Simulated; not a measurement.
All-electron atom: Lu IV in [Kr] 4d10 4f14 5s1.5 5p6 5d0.5 (fractional occupations, a model configuration).

Calculated with a radial shooting solver on a logarithmic mesh with Libxc functionals: scalar-relativistic Kohn-Sham, r2SCAN, spin-polarised, spherical densities, finite nucleus; open shells are filled with parallel spins first (spin-orbit coupling, left out, can overturn this in heavy ions); meta-GGA in the generalised Kohn-Sham scheme; Fermi nuclear charge, rms radius 5.37 fm.

Energy parts (eV):
total: -396207.19
kinetic: 432829.94
electron-nucleus: -974356.69
Hartree: 153479.13
exchange-correlation: -8159.57

Orbitals (lengths in bohr, moments of r in powers of bohr; r(90%) holds 90 % of the orbital's charge):
| orbital | occ. | eigenvalue (eV) | <r^2> | r(90%) |
|---|---|---|---|---|
| 1s up | 1 | -63342.14 | 0.0005123 | 0.0351 |
| 1s down | 1 | -63342.08 | 0.0005123 | 0.0351 |
| 2s up | 1 | -10830.96 | 0.007918 | 0.127 |
| 2s down | 1 | -10830.89 | 0.007918 | 0.127 |
| 2p up | 3 | -9529.421 | 0.006496 | 0.119 |
| 2p down | 3 | -9529.359 | 0.006496 | 0.119 |
| 3s up | 1 | -2485.857 | 0.05156 | 0.311 |
| 3s down | 1 | -2485.836 | 0.05156 | 0.311 |
| 3p up | 3 | -2093.348 | 0.05218 | 0.317 |
| 3p down | 3 | -2093.320 | 0.05218 | 0.317 |
| 3d up | 5 | -1621.466 | 0.04345 | 0.299 |
| 3d down | 5 | -1621.416 | 0.04345 | 0.299 |
| 4s up | 1 | -523.1099 | 0.2582 | 0.687 |
| 4s down | 1 | -522.9993 | 0.2581 | 0.687 |
| 4p up | 3 | -393.7961 | 0.2936 | 0.739 |
| 4p down | 3 | -393.6839 | 0.2934 | 0.738 |
| 4d up | 5 | -224.2642 | 0.3487 | 0.823 |
| 4d down | 5 | -224.1075 | 0.3480 | 0.822 |
| 4f up | 7 | -38.5379 | 0.6601 | 1.22 |
| 4f down | 7 | -38.2036 | 0.6504 | 1.21 |
| 5s up | 1 | -91.6108 | 1.524 | 1.68 |
| 5s down | 0.5 | -90.4324 | 1.524 | 1.68 |
| 5p up | 3 | -61.0007 | 2.081 | 1.98 |
| 5p down | 3 | -59.8940 | 2.086 | 1.98 |
| 5d up | 0.5 | -25.9963 | 4.489 | 3.00 |
| 5d down | 0 | -25.0319 | 4.515 | 3.01 |
| 6s up | 0 | -24.2958 | 9.133 | 4.08 |
| 6s down | 0 | -23.4107 | 9.252 | 4.11 |
| 6p up | 0 | -17.9447 | 13.47 | 4.95 |

The highest occupied level is 5d up at -25.996 eV. The density falls to 0.001 e/bohr^3 at r = 3.18 bohr. The electron density at the nucleus is 1.176e+06 e/bohr^3 (large components only). The spin density at the nucleus is 289.7 e/bohr^3 (1s 1.4, 2s 0.4, 3s 0.7, 4s 0.9, 5s 286.2).

The run behind this took 0.37 s of wall time on one thread (processor not recorded).
